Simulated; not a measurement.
Rg, 111 electrons, occupied as [Hg] 5f14 6p5.75 6d10 7s1.25 (fractional occupations, a model configuration).

Calculated with a radial shooting solver on a logarithmic mesh with Libxc functionals: Dirac Kohn-Sham, BLYP, spin-unpolarised, spherical densities, finite nucleus; open shells are shared between the two j in proportion to 2j + 1; Fermi nuclear charge, rms radius 6.05 fm (estimated from 0.836 A^(1/3) + 0.57 fm).

Energy parts (eV):
part                       energy
total                 -1257129.58
kinetic                1775863.91
electron-nucleus      -3464339.00
Hartree                 450177.32
exchange-correlation    -18831.81

Orbitals (lengths in bohr, moments of r in powers of bohr; r(90%) holds 90 % of the orbital's charge):
| orbital | occ. | eigenvalue (eV) | <r> | r(90%) | <1/r> |
|---|---|---|---|---|---|
| 1s1/2 | 2 | -186726.3 | 0.009997 | 0.0190 | 181.6 |
| 2s1/2 | 2 | -37759.16 | 0.04099 | 0.0662 | 48.51 |
| 2p1/2 | 2 | -36800.11 | 0.03187 | 0.0559 | 49.16 |
| 2p3/2 | 4 | -26499.03 | 0.04508 | 0.0735 | 28.44 |
| 3s1/2 | 2 | -10081.22 | 0.1085 | 0.162 | 17.03 |
| 3p1/2 | 2 | -9606.039 | 0.1003 | 0.154 | 17.09 |
| 3p3/2 | 4 | -7121.876 | 0.1239 | 0.186 | 11.58 |
| 3d3/2 | 4 | -6369.037 | 0.1056 | 0.165 | 11.48 |
| 3d5/2 | 6 | -5939.472 | 0.1120 | 0.173 | 10.64 |
| 4s1/2 | 2 | -2856.363 | 0.2330 | 0.334 | 7.246 |
| 4p1/2 | 2 | -2623.273 | 0.2284 | 0.332 | 7.177 |
| 4p3/2 | 4 | -1918.635 | 0.2715 | 0.391 | 5.302 |
| 4d3/2 | 4 | -1553.795 | 0.2630 | 0.388 | 5.135 |
| 4d5/2 | 6 | -1438.838 | 0.2746 | 0.404 | 4.836 |
| 4f5/2 | 6 | -959.6739 | 0.2540 | 0.387 | 4.622 |
| 4f7/2 | 8 | -925.9983 | 0.2593 | 0.394 | 4.510 |
| 5s1/2 | 2 | -728.0006 | 0.4621 | 0.651 | 3.342 |
| 5p1/2 | 2 | -624.2158 | 0.4698 | 0.666 | 3.242 |
| 5p3/2 | 4 | -424.1785 | 0.5552 | 0.786 | 2.514 |
| 5d3/2 | 4 | -272.4971 | 0.5887 | 0.849 | 2.309 |
| 5d5/2 | 6 | -244.0209 | 0.6146 | 0.886 | 2.186 |
| 5f5/2 | 6 | -66.3416 | 0.7228 | 1.09 | 1.802 |
| 5f7/2 | 8 | -60.5086 | 0.7406 | 1.12 | 1.755 |
| 6s1/2 | 2 | -125.5898 | 0.9535 | 1.34 | 1.472 |
| 6p1/2 | 1.91667 | -88.8871 | 1.021 | 1.45 | 1.358 |
| 6p3/2 | 3.83333 | -48.7284 | 1.263 | 1.81 | 1.040 |
| 6d3/2 | 4 | -8.4799 | 1.747 | 2.68 | 0.7494 |
| 6d5/2 | 6 | -5.6924 | 1.928 | 3.01 | 0.6803 |
| 7s1/2 | 1.25 | -8.4831 | 2.573 | 3.81 | 0.4992 |
| 7p1/2 | 0 | -2.4350 | 3.556 | 5.55 | 0.3618 |

The highest occupied level is 6d5/2 at -5.692 eV. Summed over all electrons, <r^2> = 79.56 bohr^2, which gives a Langevin (diamagnetic) susceptibility term of -63 x 10^-6 cm^3/mol.

Cost: the run behind this took 0.3 s of wall time on one thread (processor not recorded).
